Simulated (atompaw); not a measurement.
# Pseudopotential generation for calcium (Ca): PAW (atompaw), LDA (PW92), scalar-relativistic.

atompaw 4.2.0.5 was run on this input:

```
Ca 20
LDA-PW scalarrelativistic loggrid 1500 logderivrange -5 5 251
4 4 3 0 0 0
4 1 0
3 2 0
0 0 0
c
c
v
v
c
v
v
v
2
3.00 2.30 2.95 2.00
n
n
y
1.2
n
custom rrkj gramschmidtortho besselshape
3 0 vpsmatchnc
2.05
1.90
1.80
3.00
3.00
3.00
PWSCFOUT
UPFDX 0.0125d0 UPFXMIN -7.d0 UPFZMESH 20.d0
END
```

Command:

```bash
atompaw < Ca.input > Ca.log
```

The program printed (summary file):

```
Completed calculations for Ca (AE)

 Exchange-correlation type: LDA, Perdew-Wang correlation

 Radial integration grid is logarithmic
 r0 =   4.0659520E-04 h =   8.1319041E-03   n =      1500 rmax =   8.0000000E+01

 Scalar relativistic calculation

 AEatom converged in  38 iterations
   nz     =  20.00
   delta  =       2.981718714981E-17

 All Electron Orbital energies:
  n  l      occupancy      energy
  1  0      2.0000000E+00 -2.8943778E+02
  2  0      2.0000000E+00 -3.0363491E+01
  3  0      2.0000000E+00 -3.4421192E+00
  4  0      2.0000000E+00 -2.8401989E-01
  2  1      6.0000000E+00 -2.4591190E+01
  3  1      6.0000000E+00 -2.0568954E+00
  4  1      0.0000000E+00 -1.0576806E-01
  3  2      0.0000000E+00 -1.5678841E-01

 Total energy
   Total                    :    -1357.38296561212883

 ---
 Completed calculations for Ca (SC)

 Exchange-correlation type: LDA, Perdew-Wang correlation

 Radial integration grid is logarithmic
 r0 =   4.0659520E-04 h =   8.1319041E-03   n =      1500 rmax =   8.0000000E+01

 Scalar relativistic calculation

 SCatom converged in   2 iterations
   nz     =  20.00
   delta  =       4.228807098947E-17

 Valence Electron Orbital energies:
  n  l      occupancy      energy
   3  0      2.0000000E+00 -3.4421192E+00
   4  0      2.0000000E+00 -2.8401989E-01
   3  1      6.0000000E+00 -2.0568954E+00
   4  1      0.0000000E+00 -1.0576806E-01
   3  2      0.0000000E+00 -1.5678841E-01

 Total energy
   Total                    :    -1357.38296561308084
   Valence                  :     -130.02744325805594

 PAW parameters:
       lmax =            2
         rc =    3.0184386358516115
        irc =         1097
   rc_shape =    2.3079170139347265
    rc_vloc =    2.9697378201717148
    rc_core =    2.0098837899810418
   Vloc: VPS match (norm-conservation) with l= 3;e=   0.0000E+00
   Projector type: RRKJ pseudization + Gram-Schmidt ortho.
   Bessel compensation charge shape zeroed at   2.3079E+00

 Number of basis functions     6
 No.   n  nodes  l      Energy         Cp coeff         Occ
  1    3    2    0   -0.3442119E+01  0.1000000E+01  0.2000000E+01
  2    4    3    0   -0.2840199E+00 -0.6725834E+00  0.2000000E+01
  3    3    1    1   -0.2056895E+01  0.1000000E+01  0.6000000E+01
  4    4    2    1   -0.1057681E+00  0.8185099E+00  0.0000000E+00
  5    3    0    2   -0.1567884E+00  0.1000000E+01  0.0000000E+00
  6  999    1    2    0.1200000E+01 -0.3843442E+00  0.0000000E+00

 Eigenvalues of overlap operator (in the basis of projectors):
    1        1.48523883E-01
    2        6.24060248E-01
    3        2.70616859E+00
    4        1.39254767E+01
    5        2.76289949E+02
    6        1.41108959E+03

 Orbital leakage outside PAW augmentation regions
   orb  is_core?  %out_of_sphere
   1 0    T           0.00
   2 0    T           0.00
   3 0    F           0.16
   4 0    F          72.79
   2 1    T           0.00
   3 1    F           0.73
   4 1    F          89.88
   3 2    F          24.70

 Summary of PAW energies
   Total valence energy     :   -130.02744212818988
   Smooth energy            :     12.77964116433888
   One center               :   -142.80708329252874
   Smooth kinetic           :     23.66474990692548
   Vloc energy              :     -5.63272402404294
   Smooth exch-corr         :     -9.61073025076660
   One-center xc            :    -58.99496980070509
```

The run took about 9.9 s on one core of a shared server CPU.
